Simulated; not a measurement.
Reactions of C2H5F2N, SMILES `NCC(F)F`.

Isolated molecules relaxed with PBE0-D4/def2-TZVP; ΔE leaves out vibrations. CCSD(T)/CBS adds triple-zeta CCSD(T) − MP2 to the extrapolated MP2 energy (def2 sets, frozen cores). This one scheme is used for every species. Functionals use def2-TZVPP. For Br outer-core shells are correlated without core-valence functions, which leaves a few kJ/mol of doubt a bond. Scalar relativity is left out up to krypton. One conformer a species, not always the lowest.

| reaction | PBE-D4 (kJ/mol) | ωB97X-V (kJ/mol) | MP2/CBS(def2) (kJ/mol) | ωB97M-V (kJ/mol) |
| --- | --- | --- | --- | --- |
| `NCC(F)F` + HBr → `FC(F)CBr` + NH₃ | -8 | -4 | -16 | -6 |
| `NCC(F)F` + acetaldehyde → `NCCC=O` + difluoromethane | 35 | 36 | 31 | 37 |
| `NCC(F)F` + `OCF` → `FCOC(F)F` + CH₃NH₂ | 20 | 18 | 25 | 19 |
| `NCC(F)F` + `OCF` → `NCOCF` + difluoromethane | 35 | 36 | 41 | 39 |
| `NCC(F)F` + `C=C(F)F` → `FC(F)=CC(F)F` + CH₃NH₂ | 17 | 22 | 22 | 22 |

(1) Give the CCSD(T)/CBS values in the same order. (Estimate.)

Largest T1 diagnostic: 0.014, for `CC=O`.

Results:

(1) The calculation gave: -11, 32, 23, 40, 23 kJ/mol.

Wall-clock times of runs on species here (2 to 12 atoms): PBE-D4/def2-TZVPP single point (13 runs), 0.5 to 2.6 s each; CCSD(T)/def2-TZVPP single point (13 runs), 0.89 s to 5.1 min each. They ran on 2 to 4 threads of various AMD EPYC, Arm Neoverse and Intel Xeon processors (where recorded). Some hosts were shared with other jobs. The program was a development build.
